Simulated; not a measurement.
Results at the PBE0-D4/def2-TZVP geometry: LUMO energy (B3LYP/def2-TZVPP) -0.42 eV; LUMO energy (PBE/def2-TZVPP) -1.05 eV; HOMO–LUMO gap (PBE/def2-TZVPP) 5.10 eV.

Each molecule was computed in one conformer, which needn't be the lowest.

(1) Which molecule gave them?
A. `BC(=N)CS`
B. `O[SiH2]C[SiH2]S`
C. `[SiH3]O[CH2][AlH][Cl]`
D. `O[SiH2]SC[SiH3]`

## Answers

(1) B. The others give `[SiH3]O[CH2][AlH][Cl]`: -1.38, -2.06, 4.21; `O[SiH2]SC[SiH3]`: -0.57, -1.26, 4.53; `BC(=N)CS`: -0.87, -1.59, 4.01.

B3LYP here is the variant with VWN-RPA as its local correlation; programs differ in this.

Wall times of runs on species here: PBE0-D4/def2-TZVP relaxation (4 runs), 35 to 62 s each. They ran on 4 threads of Arm Neoverse V1 or Arm Neoverse V2. Shared hosts; development build.
